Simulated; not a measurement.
Input (B2PLYP/def2-TZVPD):

Input:
```yaml
crystal:
  periodic: [false, false, false]
  atoms:
    - {symbol: C, position_ang: [1.56741911, 0.19226190, -0.24238186]}
    - {symbol: C, position_ang: [0.25541148, 0.08046390, 0.08999925]}
    - {symbol: C, position_ang: [-0.91196046, 0.43794183, 0.72246319]}
    - {symbol: C, position_ang: [-0.97167878, -0.65593163, -0.33290280]}
    - {symbol: H, position_ang: [2.04624097, -0.53299267, -0.89217095]}
    - {symbol: H, position_ang: [2.19702805, 0.97552997, 0.17314871]}
    - {symbol: H, position_ang: [-1.42213992, 1.39605464, 0.69285021]}
    - {symbol: H, position_ang: [-1.16542224, -1.69042698, -0.02450359]}
    - {symbol: H, position_ang: [-1.29085491, -0.47658087, -1.37239106]}
basis:
  gaussian:
    orbitals: def2-TZVPD
hamiltonian:
  xc: {name: B2PLYP}
total_charge: -1
magnetization: {spin_polarized: false}
correlation: {electrons: outside_noble_gas}
```

Output:

```
Functional definition: B2PLYP
integrals: 0.30 GiB planned
1303 factors; integrals over basis functions are off by at most 9.5e-4 eV
mean field: 1.01 GiB planned
mean field evaluation 1: about -4215.4755 eV, gradient 3.1e1 eV
mean field evaluation 2: about -4215.4726 eV, gradient 3.1e1 eV
mean field evaluation 4: about -4218.0109 eV, gradient 3.2e0 eV
mean field evaluation 8: about -4218.0387 eV, gradient 2.5e-1 eV
mean field evaluation 16: about -4218.0389 eV, gradient 2.0e-4 eV
mean field -4218.03893306 eV, -155.0100717005 hartree, gradient 5.3e-6 eV, S^2 0.000000; 0 other end points of the search recorded, 0 dependent functions left out
4 core orbitals not correlated
reference -4218.03910885 eV, -155.0100781607 hartree; 11, 11 occupied and 178, 178 virtual orbitals, 1303 factors
second order -22.23915378 eV of doubles, -0.00000000 eV of singles
Total energy: -4224.04368037 eV, -155.2307420941 hartree
```

It need not be the lowest isomer of its formula. Whether it binds its extra electron was not tested at this geometry.
